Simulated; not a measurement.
Reaction (silylene formation by 1,1-elimination): `C[Si](N)(O)Br` → `N[Si]Br` + CH₃OH

Computed with an electronic-structure code on PBE0-D4/def2-TZVP structures; ΔE is electronic, products minus reactants. CBS: MP2 limit from def2 TZ/QZ plus the TZ coupled-cluster correction, frozen cores. This one scheme is used for every species. Functionals use def2-TZVPP. B3LYP here is the variant with VWN-RPA as its local correlation; programs differ in this. For Br outer-core shells are correlated without core-valence functions, which leaves a few kJ/mol of doubt a bond. Scalar relativity is left out up to krypton. One conformer a species, not always the lowest.

`C[Si](N)(O)Br`:

```xyz
11

C     1.043   -0.590   -0.905
Si   -0.365    0.171    0.018
N     0.041    0.354    1.653
O    -1.756   -0.690   -0.017
Br   -0.848    2.115   -1.036
H     1.946    0.019   -0.814
H     0.805   -0.676   -1.967
H     1.253   -1.587   -0.509
H    -0.664    0.621    2.322
H     0.953    0.682    1.922
H    -2.407   -0.418   -0.666
```

`N[Si]Br`:

```xyz
5

N    -0.025    0.310    0.609
Si   -0.926   -0.786   -0.328
Br    0.445   -0.859   -2.149
H     0.848    0.743    0.345
H    -0.343    0.591    1.524
```

CH₃OH:

Z-matrix (Å, degrees):
```
C
O 1 1.409
H 1 1.097 2 112.4
H 1 1.090 2 107.0 3 -118.5
H 1 1.097 2 112.4 3 123.0
H 2 0.959 1 108.5 3 -61.6
```

```
             level  ΔE (kcal/mol)  difference from CCSD(T)/CBS
            PBE-D4           76.7                         -5.8
           PBE0-D4           81.7                         -0.8
           ωB97M-V           80.4                         -2.1
            r2SCAN           84.1                          1.6
             B3LYP           73.7                         -8.8
CCSD(T)/def2-TZVPP           80.7                         -1.8
SCS-MP2/def2-QZVPP           83.5                          1.0
      HF/CBS(def2)           79.2                         -3.3
     MP2/CBS(def2)           87.9                          5.4
    CCSD/CBS(def2)           82.5                          0.0
       CCSD(T)/CBS           82.5                            0
```

Largest T1 diagnostic among the species: 0.011.

In def2-TZVPP, CCSD(T) changes the Hartree–Fock value by +1.7 kcal/mol (the triples alone add +0.0 kcal/mol) and MP2 changes it by +7.1 kcal/mol. From PBE to PBE0 (25 % exact exchange), in def2-TZVPP and without D4, ΔE moves by +5.4 kcal/mol. The D4 term adds +4.5 kcal/mol with B3LYP and +2.5 kcal/mol with PBE0; it sums over pairs of atoms, weighted by their polarisabilities, and B3LYP, whose exchange is more repulsive, gets the larger term.

CCSD(T)/CBS has its own doubt, a few kJ/mol and more with outer-core shells, so smaller differences from it don't rank the levels.

Wall-clock times of runs on species here (5 to 11 atoms): PBE0-D4/def2-TZVPP single point (3 runs), 1.2 to 7 s each on 2 to 4 threads; B97M-V/def2-TZVPP single point (2 runs), 3.9 to 4.3 s each on 2 to 4 threads; MP2/def2-QZVPP single point (2 runs), 3.9 to 6 s each on 2 to 4 threads, plus one NVIDIA H100 GPU for one of the runs; CCSD(T)/def2-TZVPP single point (3 runs), 3.1 to 14 s each on 2 to 4 threads, plus one NVIDIA H100 GPU for one of the runs; PBE0-D4/def2-TZVP relaxation (3 runs), 6 to 20 s each on 2 to 4 threads, plus one NVIDIA H100 GPU for one of the runs; CCSD(T)/def2-QZVPP single point, 87 s on 2 threads. They ran on AMD EPYC 7R13 or Arm Neoverse V1 (where recorded). Some hosts and some GPUs were shared with other jobs. The program was a development build.
